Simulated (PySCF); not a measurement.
C3H8N, charge -1, singlet, geometry from GFN2-xTB (a state made from the parent by changing its charge) (in this run its highest filled SCF level lies above zero, so its values depend strongly on the basis, on diffuse functions most of all). Base run: DF-R2SCAN/pcseg-1 in PySCF.

The PySCF input:
```python
from pyscf import gto, scf, dft

mol = gto.Mole()
mol.atom = '''
    C     1.496567    0.657378    0.262143
    C     0.610239   -0.585561   -0.148778
    N    -0.644510   -0.332323   -0.699336
    C    -1.567658    0.110166    0.256125
    H     2.477875    0.339597    0.626631
    H     1.629687    1.309474   -0.599784
    H     0.997710    1.220676    1.048432
    H     1.209368   -1.151453   -0.886897
    H     0.581271   -1.226898    0.802819
    H    -1.417946    1.164603    0.671915
    H    -1.623216   -0.535098    1.196842
    H    -2.578066    0.113459   -0.181552
'''
mol.basis = 'pcseg-1'
mol.charge = -1
mol.spin = 0
mol.verbose = 3
mol.build()

mf = dft.RKS(mol)
mf.xc = 'r2scan'
mf = mf.density_fit(auxbasis='def2-universal-jkfit')
mf.kernel()
mf.analyze()
```

Each row names what was changed in the base input (with any setting that the change needs).

```csv
change,E (Eh),HOMO (eV),HOMO-LUMO gap (eV),core-seconds (rough)
base,-173.67535,2.57,3.32,20
"functional = lda,vwn",-172.21175,2.57,2.59,9
functional = m062x,-173.69421,0.45,6.45,10
functional = b3lyp; dispersion = d3zero,-173.80407,1.83,4.05,10
functional = x3lyp,-173.70438,1.80,4.14,10
functional = b97m_v,-173.76869,2.41,3.07,200
functional = pbe,-173.55604,2.71,2.68,10
functional = b3lyp5,-173.67483,1.92,4.04,10
functional = m06,-173.65939,1.54,4.72,10
functional = o3lyp,-173.72385,2.30,3.52,7
functional = tpss,-173.82189,2.71,2.96,20
functional = pbe0,-173.57398,1.64,4.55,7
functional = hse06,-173.58942,2.03,3.78,20
```

Absolute energies of different levels of theory aren't comparable as measures of quality.
